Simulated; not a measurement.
Species: [Nb6Cl12(H2O)6]2+, charge 2, multiplicity 1, gas phase. Level: PBE-D3(BJ)/def2-SVPD // PBE-D3(BJ)/def2-SVP. The multiplicity was assumed; other spin states weren't computed. def2 core potentials replace the inner electrons of Nb. 1 Ha = 27.2114 eV.

```json
[
 {"state (all at the geometry of the parent)": "parent, N electrons", "total energy (Ha)": "-6319.16627"},
 {"state (all at the geometry of the parent)": "N − 1 electrons", "total energy (Ha)": "-6318.72146"},
 {"state (all at the geometry of the parent)": "N + 1 electrons", "total energy (Ha)": "-6319.43858"}
]
```

The Kohn–Sham HOMO–LUMO gap of the parent is 1.29 eV, and the atom farthest from the centroid lies 5.0 Å from it.

Task: Work out the vertical ionisation energy, the vertical electron affinity and the fundamental gap. Read what the fundamental gap exceeds the Kohn–Sham gap by as a charging energy e²/C, and give C and the radius of a conducting sphere of that capacitance.

Result: IE = E(N − 1) − E(N) = 0.44481 Ha = 12.10 eV. EA = E(N) − E(N + 1) = 0.27231 Ha = 7.41 eV. Both are measured against an electron at rest far away. Fundamental gap IE − EA = 4.69 eV. Charging energy U = 4.69 − 1.29 = 3.40 eV. C = e²/U = 0.1602 aF·eV / 3.40 eV = 0.047 aF. A sphere has C = 4πε₀R, so R = 14.40 eV·Å / U = 4.2 Å, against 5.0 Å to the farthest nucleus. The reading is a model: it holds as far as a semilocal functional adds the electron as a classical charge, and a dielectric around the species lowers U.
